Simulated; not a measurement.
I$_{3}$In, singlet, geometry from GFN2-xTB (such geometries of metal compounds can be far from the true shape) (all electrons, no relativity).

Input for the program:
Input:
```yaml
crystal:
  periodic: [false, false, false]
  atoms:
    - {symbol: In, position_ang: [-0.00000000, -0.00000000, 0.00000000]}
    - {symbol: I, position_ang: [2.54499834, -0.41292967, -0.80803752]}
    - {symbol: I, position_ang: [-0.93309036, -1.23964966, 2.21202695]}
    - {symbol: I, position_ang: [-1.61190798, 1.65257933, -1.40398942]}
basis:
  gaussian:
    orbitals: 3-21G.json
hamiltonian:
  xc: {name: B97M-V}
```
The basis file holds 3-21G in the JSON format of the Basis Set Exchange.

Question: What does this run give for the number of basis functions, total energy?

Answer: 
- number of basis functions: 132
- total energy: -26385.7399 Eh

Question: Roughly what does it cost on one core?

Answer: roughly 24 core-seconds.
